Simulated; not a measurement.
Values are calculated unless marked as measured or tabulated.
Valence configurations of the thorium ion Th+ (all share [Rn]). Code: a radial shooting solver on a logarithmic mesh with Libxc functionals. Model: scalar-relativistic Kohn-Sham, PBE, spin-polarised, spherical densities, finite nucleus; open shells are filled with parallel spins first (spin-orbit coupling, left out, can overturn this in heavy ions); Fermi nuclear charge, rms radius 5.7848 fm. Energies are relative to 6d1 7s2; eigenvalues in eV for spin up.

valence          E (eV)  moment (Bohr magnetons)    e(5f)    e(6d)   e(7p)    e(7s)
6d1 7s2           0.000                        1        -   -9.781       -  -10.279
5f2 6d1           2.692                        3   -4.371   -6.643       -        -
5f1.5 6d1 7p0.5   2.779                        3   -6.299   -7.788  -5.492        -
7s2 7p1           4.011                        1        -        -  -7.184  -11.628
6d2 7s1          -0.337                        3        -   -9.241       -  -10.009
5f1 7s2          -0.706                        1   -8.476        -       -   -9.589
5f1.5 6d1 7s0.5   0.968                        3   -5.727   -7.361       -   -8.787
6d1 7s1 7p1       3.377                        3        -  -10.921  -6.937  -11.363
5f0.5 6d1 7p1.5   5.215                        3  -11.009  -10.354  -6.885        -
5f1 6d1 7s1      -0.292                        3   -7.371   -8.200       -   -9.408

NIST lists [Rn] 6d1 7s2 as the ground configuration; this level of theory puts 5f1 7s2 lower, by 0.706 eV. The energies are those of spherical high-spin densities, not of single terms.

Timing: 10 timed runs behind this took 0.33 to 0.4 s of wall time each (median 0.34 s), on one thread (processor not recorded).
